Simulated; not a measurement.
`C[CH2][Al]([OH])[F]` + H–F → `[OH][Al]([F])[F]` + `CC` at 700 K and 1 bar (ligand exchange at the Al–C bond).

Calculated with an electronic-structure code (gas phase, PBE0-D4/def2-TZVP geometries, no zero-point term in ΔE). CCSD(T)/CBS adds triple-zeta CCSD(T) − MP2 to the extrapolated MP2 energy (def2 sets, frozen cores). This one scheme is used for every species. Each species was taken in one conformer, which may not be the lowest.

```csv
species,CCSD(T)/CBS energy (Eh),H − E (kJ/mol),S (J/(mol·K))
`C[CH2][Al]([OH])[F]`,-496.85081,294.0,480.4
H–F,-100.39570,45.2,198.5
`[OH][Al]([F])[F]`,-517.59653,99.5,370.6
`CC`,-79.71954,238.1,289.3
```

H − E and S are ideal-gas, rigid-rotor, harmonic terms from PBE0-D4/def2-TZVP, for one conformer and one mirror image of each species. 1 Eh = 2625.50 kJ/mol, R = 8.31446 J/(mol·K).

By hand: ΔE, ΔH, ΔS and ΔG.

ΔE = (-517.59653) + (-79.71954) − (-496.85081) − (-100.39570) = -0.06956 Eh = -182.6 kJ/mol. Δ(H − E) = 99.5 + 238.1 − 294.0 − 45.2 = -1.6, so ΔH = -184.2 kJ/mol. ΔS = 370.6 + 289.3 − 480.4 − 198.5 = -19.0 J/(mol·K). ΔG = -184.2 − 700 × (-19.0)/1000 = -170.9 kJ/mol.

By hand: the equilibrium constant, and the temperature at which ΔG would vanish if ΔH and ΔS stayed fixed.

log₁₀ K = −ΔG/(RT ln 10) = 12.8. ΔG = 0 at ΔH/ΔS = 9695 K, far beyond where these terms or the molecules hold.

ΔH outweighs TΔS. A doubt of 5 kJ/mol in ΔE shifts log₁₀ K by 0.4 here. Other conformers and mirror images would add mixing entropy, several J/(mol·K) or more a flexible species. Modes under 60 cm⁻¹, often nearly free rotors, make the harmonic entropy too high. These are equilibria of isolated gas molecules and say nothing of rates. Largest T1 diagnostic: 0.013 (customary marks: 0.02 for closed shells, 0.045 for open ones).

Wall times of runs on species here (2 to 11 atoms): PBE0-D4/def2-TZVP relaxation (4 runs), 0.76 to 32 s each; PBE0-D4/def2-TZVP vibrational analysis (4 runs), 1.2 s to 1.8 min each. They ran on 2 to 4 threads of AMD EPYC 7R13 or Arm Neoverse V2 (where recorded). Some hosts were shared, and the program was a development build.
